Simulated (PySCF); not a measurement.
Deuteron quadrupole couplings in `C1CCC([SiH]2C[SiH2]C2)C1`

C7H16Si2.
Atom-mapped SMILES: `[CH2:1]1[CH2:2][CH2:3][CH:4]([SiH:5]2[CH2:6][SiH2:7][CH2:8]2)[CH2:9]1` (hydrogens: H10, H11 on C1; H12, H13 on C2; H14, H15 on C3; H16 on C4; H17 on Si5; H18, H19 on C6; H20, H21 on Si7; H22, H23 on C8; H24, H25 on C9)

Cartesian coordinates in Å at the PBE0-D3(BJ)/def2-SVP level; atoms count from 1:
```xyz
25
C7H16Si2 angstrom
C     -2.209   -0.750    1.315
C     -2.698    0.653    0.890
C     -1.594    1.230   -0.018
C     -0.783    0.013   -0.483
Si     0.924    0.418   -1.172
C      2.091    1.126    0.161
Si     2.995   -0.549    0.144
C      2.022   -1.128   -1.386
C     -0.781   -0.875    0.768
H     -2.845   -1.527    0.862
H     -2.253   -0.905    2.403
H     -2.886    1.306    1.756
H     -3.651    0.581    0.345
H     -1.994    1.821   -0.856
H     -0.944    1.906    0.564
H     -1.346   -0.509   -1.281
H      0.802    1.266   -2.403
H      2.717    1.957   -0.203
H      1.632    1.436    1.112
H      4.479   -0.468   -0.041
H      2.710   -1.369    1.363
H      2.631   -1.112   -2.304
H      1.520   -2.105   -1.324
H     -0.060   -0.480    1.507
H     -0.489   -1.916    0.564
```

Level: PBE0/pcSseg-1 (PySCF, non-relativistic); Q(2H) = 0.00286 b; rigid geometry, the same for H and D, with no vibrational averaging.

**Question.** Rank these positions by the coupling χzz of a deuteron there, largest first.
A. H25 (methylene hydrogen)
B. H22 (methylene hydrogen)
C. H20 (Si–H hydrogen)
D. H24 (methylene hydrogen)

**Answer.** B (205 kHz), A (196 kHz), D (189 kHz), C (93 kHz).

**Question.** Give the electric field gradient Vzz (the principal value of largest size), its asymmetry and the 2H coupling at each hydrogen.

**Answer.** 
```
atom  bonded to  bond length (Å)  Vzz (au)     η  χzz (kHz)
 H10         C1            1.101    0.2885  0.01        194
 H11         C1            1.100    0.2921  0.01        196
 H12         C2            1.101    0.2914  0.01        196
 H13         C2            1.101    0.2904  0.01        195
 H14         C3            1.101    0.2919  0.01        196
 H15         C3            1.104    0.2826  0.02        190
 H16         C4            1.107    0.2826  0.01        190
 H17        Si5            1.500    0.1385  0.01         93
 H18         C6            1.102    0.3051  0.05        205
 H19         C6            1.100    0.3082  0.04        207
 H20        Si7            1.498    0.1390  0.00         93
 H21        Si7            1.497    0.1403  0.01         94
 H22         C8            1.102    0.3047  0.05        205
 H23         C8            1.100    0.3087  0.04        207
 H24         C9            1.105    0.2816  0.02        189
 H25         C9            1.101    0.2922  0.01        196
```

**Question.** Average by the element that carries the hydrogen.

**Answer.** on C: 197 kHz over 13 positions, mean bond length 1.102 Å; on Si: 94 kHz over 3 positions, mean bond length 1.498 Å.

One conformer (not necessarily the lowest) at the PBE0-D3(BJ)/def2-SVP geometry, without solvent, vibrations or thermal averaging. With a basis this small, the couplings can be 20 % off.

The PBE0/pcSseg-1 NMR shielding run behind this (25 atoms in its input) took 77 s on one thread of Arm Neoverse V1, with a peak memory of 1.2 GiB. The host was shared with other jobs.
